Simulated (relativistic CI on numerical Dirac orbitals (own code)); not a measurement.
# Line list: Electric-dipole lines, Sg XXI

Calculated at this level of theory: Dirac-Coulomb-Breit CI, orbitals from a KLI potential per configuration, model QED (radiative potential, 1s self-energy scaled to tabulated hydrogen-like ionisation energies), unscaled Slater integrals (own radial code, finite nucleus).

CI space (outside the closed core [Xe] 4f14 5d10): 5f6 6s2, 5f8, 5f7 6s, 5f5 6s2 6p, 5f6 6s 6p, 5f5 6s2 7s, 5f6 6s 7s, 5f5 6s2 8s. Double excitations out of closed p, d and f shells are left out; levels of such configurations are missing from the list, as are those of other unlisted configurations, and high levels can miss mixing partners.

| λ vac (nm) | Lower | Upper | A (s⁻¹) | gf | Branching (%) |
| --- | --- | --- | --- | --- | --- |
| 49.923 | 5f6 6s2 7F_2 [3] | 5f7 6s 5H°_3 [378] | 1.13e+06 | 2.96e-04 | 10.9 |
| 52.485 | 5f6 6s2 7F_3 [4] | 5f7 6s 5H°_3 [378] | 7.41e+04 | 2.14e-05 | 0.7 |
| 54.002 | 5f6 6s2 7F_4 [6] | 5f7 6s 9S°_4 [385] | 1.10e+05 | 4.32e-05 | 1.0 |
| 54.474 | 5f6 6s2 7F_4 [6] | 5f7 6s 5H°_3 [378] | 9.66e+04 | 3.01e-05 | 0.9 |
| 61.115 | 5f6 6s2 3G_3 [12] | 5f7 6s 9S°_4 [385] | 3.31e+06 | 1.67e-03 | 30.4 |
| 61.721 | 5f6 6s2 3G_3 [12] | 5f7 6s 5H°_3 [378] | 1.88e+06 | 7.53e-04 | 18.1 |
| 63.173 | 5f6 6s2 7F_4 [13] | 5f7 6s 9S°_4 [385] | 1.39e+06 | 7.47e-04 | 12.7 |
| 69.876 | 5f5 6s2 6p 5H_3 [24] | 5f7 6s 5H°_3 [378] | 1.08e+05 | 5.54e-05 | 1.0 |
| 72.485 | 5f6 6s2 5D_3 [27] | 5f7 6s 9S°_4 [385] | 8.15e+04 | 5.78e-05 | 0.7 |
| 72.545 | 5f6 6s2 5I_5 [28] | 5f7 6s 9S°_4 [385] | 1.37e+05 | 9.70e-05 | 1.3 |
| 75.303 | 5f6 6s2 3H_4 [33] | 5f7 6s 9S°_4 [385] | 2.00e+05 | 1.53e-04 | 1.8 |
| 76.880 | 5f6 6s2 5G_3 [35] | 5f7 6s 5H°_3 [378] | 2.45e+03 | 1.52e-06 | 0.0 |
| 80.092 | 5f6 6s2 5G_2 [40] | 5f7 6s 5H°_3 [378] | 8.29e+03 | 5.58e-06 | 0.1 |
| 82.253 | 5f6 6s2 5H_3 [45] | 5f7 6s 9S°_4 [385] | 1.59e+05 | 1.45e-04 | 1.5 |
| 84.911 | 5f6 6s2 5D_3 [47] | 5f7 6s 5H°_3 [378] | 5.49e+04 | 4.16e-05 | 0.5 |
| 85.531 | 5f6 6s2 5F_4 [48] | 5f7 6s 5H°_3 [378] | 1.23e+05 | 9.44e-05 | 1.2 |
| 85.646 | 5f6 6s2 5F_5 [51] | 5f7 6s 9S°_4 [385] | 6.35e+03 | 6.29e-06 | 0.1 |
| 90.228 | 5f5 6s2 6p 5G_2 [59] | 5f7 6s 5H°_3 [378] | 3.07e+03 | 2.62e-06 | 0.0 |
| 93.955 | 5f6 6s2 5H_3 [68] | 5f7 6s 9S°_4 [385] | 1.42e+04 | 1.69e-05 | 0.1 |
| 95.394 | 5f6 6s2 5H_3 [68] | 5f7 6s 5H°_3 [378] | 6.90e+03 | 6.59e-06 | 0.1 |
| 98.058 | 5f6 6s2 5G_4 [76] | 5f7 6s 9S°_4 [385] | 1.33e+03 | 1.72e-06 | 0.0 |
| 98.283 | 5f6 6s2 3D_2 [74] | 5f7 6s 5H°_3 [378] | 2.86e+04 | 2.90e-05 | 0.3 |
| 105.02 | 5f6 6s2 5D_2 [89] | 5f7 6s 5H°_3 [378] | 4.74e+03 | 5.49e-06 | 0.0 |
| 118.55 | 5f6 6s2 5D_3 [115] | 5f7 6s 9S°_4 [385] | 6.11e+02 | 1.16e-06 | 0.0 |
| 122.14 | 5f6 6s2 3F_2 [117] | 5f7 6s 5H°_3 [378] | 9.35e+02 | 1.46e-06 | 0.0 |
| 176.18 | 5f6 6s2 3F_3 [93] | 5f7 6s 9S°_4 [248] | 1.27e+02 | 5.32e-07 | 0.0 |
| 176.73 | 5f6 6s2 3H_5 [187] | 5f7 6s 9S°_4 [385] | 1.13e+02 | 4.76e-07 | 0.0 |
| 185.89 | 5f6 6s2 5G_5 [196] | 5f7 6s 9S°_4 [385] | 3.32e+02 | 1.55e-06 | 0.0 |

Terms are leading LS components. Brackets give the number of a level in order of energy, since labels repeat. The list gives strong lines, with weight on those to low levels, without lines whose two gauges differ by over a factor of 2.5, among the lowest 400 of 7746 levels, so that lines to higher ones, which can be the strongest, are missing. Levels whose partners in the same complex of configurations lie outside the list can be far off, and so can their lines. Rates are taken at the computed energies, electric ones in the length gauge.

At this charge transitions that keep the count of f electrons are usually good to a few per cent. Terms inside the open d or f shell come out 10 to 20 % too wide with unscaled integrals. Levels that differ in their count of f electrons can be misplaced by several ten thousand cm⁻¹, since the correlation energy of f electrons is missing or only estimated; rates across such gaps can be off by orders of magnitude.

LS names give the leading component of a level, which can be under half, so a name can repeat, a term be missing and a line seem to break the LS rules.

Time and hardware: the calculation behind this took 11 s of wall time on one thread of AMD EPYC 7R43 (Zen 3). The host was shared with other jobs, which can slow a run.
